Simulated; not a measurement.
Values are calculated unless marked as measured or tabulated.
Species: neutral mendelevium. Configuration: [Rn] 5f13 7s2 (the NIST ground configuration). Code: a radial shooting solver on a logarithmic mesh with Libxc functionals. Model: Dirac Kohn-Sham, PBE, spin-unpolarised, spherical densities, finite nucleus; open shells are shared between the two j in proportion to 2j + 1; Fermi nuclear charge, rms radius 5.89 fm (estimated from 0.836 A^(1/3) + 0.57 fm).

Normalised radial functions P(r) = r R(r) (large component), r in bohr:

```
   r/bohr * 5d5/2 (the largest magnitude, 1.3, reaches the edge; | marks zero)
 0.003125                             *
 0.005132                             *
 0.008496                             *
  0.01395                             |*
  0.02309                             | *
  0.03823                             |     *
  0.06277                             |          *
   0.1039                             |        *
    0.172                     *       |
   0.2825               *             |
   0.4676                             |              *
   0.7678                             |                          *
    1.271                             |        *
    2.104                             |*
    3.455                             *
    5.719                             *
    9.467                             *
    15.55                             *
```

5d5/2: eigenvalue -134.74 eV, 2 radial nodes at r = 0.140, 0.374 bohr, <r> = 0.742 bohr, 90 % of the charge inside 1.08 bohr.

The calculation behind this took 0.26 s (wall time) on one thread (processor not recorded).
